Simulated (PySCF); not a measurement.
**Computed vibrations of Pr(CH3)3**

Pr(CH3)3 (singlet in the valence; each metal's 4f electrons, 2 of them, lie in its core potential, out of spins and levels). PySCF 2.14.0, RKS PBE, Pr lcecp-1-SVP with ECP48, C def2-SVP, H def2-SVP; non-relativistic Hamiltonian with scalar-relativistic core potentials where named; density fitting; no spin-orbit coupling. Central differences of gradients.

```xyz
13

Pr    0.0000    0.0000    0.0000
C     2.4834   -0.0271    0.0000
H     2.9019    0.5161   -0.8841
H     2.9019    0.5161    0.8841
H     2.9679   -1.0322    0.0000
C    -1.2182    2.1643    0.0000
H    -1.8979    2.2551   -0.8841
H    -1.8979    2.2551    0.8841
H    -0.5900    3.0864    0.0000
C    -1.2652   -2.1371    0.0000
H    -1.0040   -2.7711   -0.8841
H    -1.0040   -2.7711    0.8841
H    -2.3779   -2.0542    0.0000
```

Run from Python with OMP_NUM_THREADS=2. Where DIIS fails, smearing, a level shift and second-order steps follow.
It took 3.6 min on 2 threads of Intel(R) Xeon(R) Platinum 8259CL CPU @ 2.50GHz (Skylake/Cascade Lake), with other jobs on the host.

Q: What are the harmonic wavenumbers and infrared intensities?

A: Modes are labelled in C3h; negative numbers are unstable modes, those under 60 cm⁻¹ near the noise; a finer grid moves soft modes by up to 10 cm⁻¹.
| cm⁻¹ | km/mol | symmetry |
| --- | --- | --- |
| -117 | – | a'' |
| -43 | – | e'' |
| -43 | – | e'' |
| -34 | – | a'' |
| 96 | 0.4 | e' |
| 96 | 0.4 | e' |
| 265 | 91.3 | a'' |
| 283 | 0.0 | e'' |
| 283 | 0.0 | e'' |
| 315 | 0.0 | a' |
| 368 | 73.6 | e' |
| 368 | 73.6 | e' |
| 399 | 0.0 | a' |
| 476 | 76.5 | e' |
| 476 | 76.5 | e' |
| 1094 | 5.0 | e' |
| 1094 | 5.0 | e' |
| 1099 | 0.0 | a' |
| 1356 | 3.4 | e' |
| 1356 | 3.4 | e' |
| 1356 | 0.0 | a' |
| 1359 | 2.8 | a'' |
| 1362 | 0.0 | e'' |
| 1362 | 0.0 | e'' |
| 2894 | 17.1 | e' |
| 2894 | 17.1 | e' |
| 2896 | 0.0 | a' |
| 2970 | 0.0 | e'' |
| 2970 | 0.0 | e'' |
| 2972 | 99.8 | a'' |
| 2998 | 0.0 | a' |
| 2998 | 33.3 | e' |
| 2998 | 33.3 | e' |

Q: Is this a minimum?

A: No: 4 unstable; the lowest moves the atoms so:
```
Pr   0.00  0.00 -0.06
C    0.00  0.00  0.18
H   -0.06 -0.25 -0.01
H    0.06  0.25 -0.01
H    0.00  0.00  0.41
C    0.00  0.00  0.18
H    0.24  0.07 -0.01
H   -0.24 -0.07 -0.01
H    0.00  0.00  0.41
C    0.00  0.00  0.18
H   -0.18  0.18 -0.01
H    0.18 -0.18 -0.01
H    0.00  0.00  0.41
```

An lcecp potential fixes the number of 4f electrons, so in runs with it no electron can move into or out of that shell.
